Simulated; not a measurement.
def2 core potentials replace the inner electrons of Sn.

Z-matrix (Å, degrees):
```
Sn
O 1 1.9989
Sn 2 1.9929 1 118.59
O 3 1.9940 2 104.86 1 54.90
O 3 1.9942 2 104.84 1 -54.97
Sn 5 1.9953 3 118.30 2 54.95
O 6 1.9901 5 104.67 3 -54.80
O 6 1.9947 7 104.88 1 -55.00
Sn 8 1.9949 6 118.21 7 54.60
O 9 1.9894 8 104.84 6 -54.61
H 3 1.7004 2 114.01 1 179.98
H 9 1.7005 10 114.44 1 -179.73
H 6 1.7005 7 114.38 1 179.79
C 1 2.1476 2 117.96 3 -179.24
H 14 1.1000 1 106.86 2 52.60
H 14 1.1007 15 108.08 1 114.59
C 14 1.5378 15 111.75 16 124.05
H 17 1.1021 14 110.03 15 61.75
H 17 1.1047 18 106.69 14 -118.28
C 17 1.5035 18 109.83 19 -118.64
C 20 1.3354 17 125.01 18 -5.78
H 21 1.0937 20 121.62 17 -179.47
H 21 1.0951 22 116.98 20 179.63
H 20 1.0980 21 119.17 22 -0.62
```
Charge 0, spin multiplicity 1.

Computed with frozen-core CCSD(T)/def2-SVP // B3LYP-D3(BJ)/def2-SVP.

```json
{
  "HF energy": "-1459.49932 Ha",
  "MP2 correlation energy": "-2.11400 Ha"
}
```

Q: Estimate the CCSD correlation energy, the (T) correction, the total energy and the T1 diagnostic.

A: 
| Item | Value |
|---|---|
| CCSD correlation energy | -2.16946 Ha |
| (T) correction | -0.07647 Ha |
| CCSD(T) total energy | -1461.74525 Ha |
| T1 diagnostic | 0.015 |
